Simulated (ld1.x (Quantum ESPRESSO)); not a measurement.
## PBE ultrasoft dataset for tellurium, scalar-relativistic all-electron reference.

```
Element                 : tellurium (Te)
Generator               : ld1.x (Quantum ESPRESSO) 7.5
Type                    : ultrasoft
Functional              : PBE
Relativity              : scalar-relativistic
Frozen core             : [Kr] 4d10
Valence charge          : 6
Reference configuration : 5s1 5p5
Partial waves           : 5s (bound): rcut 1.55, rcutus 1.65 bohr; 5s channel at 0.1 Ry: rcut 1.55, rcutus 1.65 bohr; 5p (bound): rcut 1.55, rcutus 2.00 bohr; 5p channel at 3 Ry: rcut 1.55, rcutus 2.00 bohr; 5d channel at 0.35 Ry: rcut 1.60, rcutus 2.00 bohr; 5d channel at 0.85 Ry: rcut 1.60, rcutus 2.00 bohr
Local potential         : all-electron potential smoothed inside 1.50 bohr (lloc = -1)
Core correction         : Bessel-smoothed model core inside 1.45 bohr
Augmentation charge     : built from norm-conserving waves at rcut, not smoothed further
```

Problem. Does the generator finish with these settings?

Solution. No. ld1.x (Quantum ESPRESSO) 7.5 stopped with "run_pseudo: Errors in PS-KS equation": the pseudo-atom solver did not find the valence states with the expected number of nodes, which is the usual sign of a ghost state. Before that it printed "Warning: n=1, l=0 expected 0 nodes, found 1".

The calculation behind this lasted 1.1 s of wall time on one thread (processor not recorded).
